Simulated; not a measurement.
As4+, configuration [Ar] 3d10 4s1.

All-electron calculation, scalar-relativistic Kohn-Sham, PBE, spin-polarised, spherical densities, finite nucleus; open shells are filled with parallel spins first; Fermi nuclear charge, rms radius 4.0968 fm. Program: a radial shooting solver on a logarithmic mesh with Libxc functionals.

Energy parts (hartree):
| part | energy |
|---|---|
| total | -2256.93266 |
| kinetic | 2300.49636 |
| electron-nucleus | -5386.39788 |
| Hartree | 911.30368 |
| exchange-correlation | -82.33482 |

Orbitals (lengths in bohr, moments of r in powers of bohr; r(max) is where P^2 peaks; r(90%) holds 90 % of the orbital's charge):
orbital  occ.  eigenvalue (hartree)   r(max)   <1/r>  r(90%)       <r^4>
1s up       1             -432.5740  0.02973   33.47  0.0813  0.00001999
1s down     1             -432.5702  0.02974   33.47  0.0813  0.00001999
2s up       1             -56.49679   0.1700   7.369   0.314    0.004069
2s down     1             -56.49484   0.1701   7.369   0.314    0.004069
2p up       3             -49.77226   0.1363   7.221   0.289    0.002971
2p down     3             -49.77002   0.1363   7.221   0.289    0.002971
3s up       1              -8.84311   0.5216   2.386   0.893      0.2717
3s down     1              -8.83699   0.5216   2.387   0.892      0.2703
3p up       3              -6.76140   0.5209   2.234   0.945      0.3409
3p down     3              -6.75406   0.5208   2.236   0.943      0.3377
3d up       5              -3.33425   0.4764   1.921    1.12      0.6958
3d down     5              -3.32267   0.4760   1.929    1.11      0.6719
4s up       1              -2.12286    1.495  0.7915    2.43       14.83
4s down     0              -2.05830    1.491  0.7955    2.42       14.57

The highest occupied level is 4s up at -57.766 eV. Summed over all electrons, <r^2> = 12.54 bohr^2, which gives a Langevin (diamagnetic) susceptibility term of -9.93 x 10^-6 cm^3/mol. The electron density at the nucleus is 3.599e+04 e/bohr^3 (large components only). The spin density at the nucleus is 32.93 e/bohr^3 (1s 0.20, 2s 0.10, 3s -0.21, 4s 32.84). The density falls to 0.001 e/bohr^3 at r = 2.83 bohr.

Timing: the run behind this needed 0.15 s of wall time on one thread (processor not recorded).
